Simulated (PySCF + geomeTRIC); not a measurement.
Species: H2BrSi, SMILES `[SiH2]Br` (charge 0, multiplicity 2).

Question: Give a relaxed geometry from r2SCAN-D4/def2-TZVP in PySCF + geomeTRIC.

Answer: The relaxation ends at a pyramidal radical (the atoms follow the SMILES, hydrogens last).
Bond lengths (Å): Si1–Br2 2.221, Si1–H3 1.487, Si1–H4 1.487. Angles (°): Br2–Si1–H3 108.7, Br2–Si1–H4 108.7, H3–Si1–H4 110.9.
